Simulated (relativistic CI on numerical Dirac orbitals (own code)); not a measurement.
# The 19-electron sequence from Es⁸⁰⁺ to Lr⁸⁴⁺

Method of calculation: Dirac-Coulomb-Breit CI, orbitals from a KLI potential per configuration, model QED (radiative potential, 1s self-energy scaled to tabulated hydrogen-like ionisation energies), unscaled Slater integrals (own radial code, finite nucleus).

CI space (outside the closed core [Ne]): 3s²3p⁶3d, 3s²3p⁶4s, 3s²3p⁵3d², 3s3p⁶3d², 3s²3p⁶4p, 3p⁶3d³, 3p⁵3d⁴. Double excitations out of closed p, d and f shells are left out; levels of such configurations are missing from the list, as are those of other unlisted configurations, and high levels can miss mixing partners.

Energies above each ion's lowest level, in eV. Levels are followed by their leading LS label, which can pass from one level to another where the coupling changes.

| Ion | 3s²3p⁶3d ²D3/2 | 3s²3p⁶3d ²D5/2 | 3s²3p⁵3d² ⁴D°3/2 | 3s²3p⁵3d² ⁴D°1/2 | 3s²3p⁵3d² ⁴F°5/2 | 3s²3p⁵3d² ²G°7/2 | 3s²3p⁵3d² ²P°3/2 |
| --- | --- | --- | --- | --- | --- | --- | --- |
| Es⁸⁰⁺ | 0 | 298.21 | 373.13 | 380.29 | 383.3 | 384.56 | 422.45 |
| Fm⁸¹⁺ | 0 | 312.26 | 378.26 | 385.62 | 388.54 | 389.72 | 428.25 |
| Md⁸²⁺ | 0 | 326.8 | 383.41 | 390.97 | 393.79 | 394.91 | 434.08 |
| No⁸³⁺ | 0 | 341.87 | 388.58 | 396.35 | 399.06 | 400.12 | 439.93 |
| Lr⁸⁴⁺ | 0 | 357.46 | 393.79 | 401.75 | 404.36 | 405.36 | 445.81 |

The lowest level keeps the configuration 3s²3p⁶3d and J = 3/2 throughout.

Between Z = 100 and 103 the energy of 3s²3p⁶3d ²D5/2 follows a local power law Z^4.6. For orientation: electrostatic splittings inside a shell grow about linearly with the screened charge, excitations that change n as its square, and fine structure as its fourth power; written in Z itself the exponents are larger, since the screened charge grows faster in proportion.

Time and hardware: 5 timed runs behind this needed 0.15 s of wall time each, on one thread of Intel Xeon 6975P-C (Granite Rapids). The hosts were shared with other jobs.
